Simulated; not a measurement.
Charge is removed step by step from the 2s down level of Rg, starting from [He] 2s(up 1, down 1) 2p6 3s2 3p6 3d10 4s2 4p6 4d10 4f14 5s2 5p6 5d10 5f14 6s2 6p6 6d10 7s1. Calculated with a radial shooting solver on a logarithmic mesh with Libxc functionals: scalar-relativistic Kohn-Sham, LDA (Slater exchange, Perdew-Wang correlation), spin-polarised, spherical densities, finite nucleus; open shells are filled with parallel spins first (spin-orbit coupling, left out, can overturn this in heavy ions); Fermi nuclear charge, rms radius 6.05 fm (estimated from 0.836 A^(1/3) + 0.57 fm).

removed (e)  E - E(0) (eV)  eigenvalue (eV)  E minus straight line (eV)
0                    0.000           -37960                       0.000
0.1                 3788.1           -38000                     -18.474
0.2                 7580.4           -38041                     -32.843
0.3                11376.7           -38081                     -43.108
0.4                15177.1           -38122                     -49.266
0.5                18981.7           -38162                     -51.319
0.6                  22790           -38202                     -49.266
0.7                  26603           -38243                     -43.107
0.8                  30420           -38283                     -32.842
0.9                  34241           -38324                     -18.473
1                    38066           -38364                       0.000

Removing the whole electron costs 38066 eV by Delta-SCF, against 37960 eV from minus the eigenvalue at the starting occupation. Slater's transition state (half an electron removed) gives 38162 eV. Integrating minus the eigenvalue over the occupation (Janak's theorem) gives 38162 eV. In this scalar-relativistic scheme the density is built from large components alone, so the theorem holds only approximately. The mean slope of the eigenvalue, de/dn, is 404 eV per electron.

Run times: 11 timed runs behind this took 0.45 to 0.47 s of wall time each (median 0.47 s), on one thread (processor not recorded).
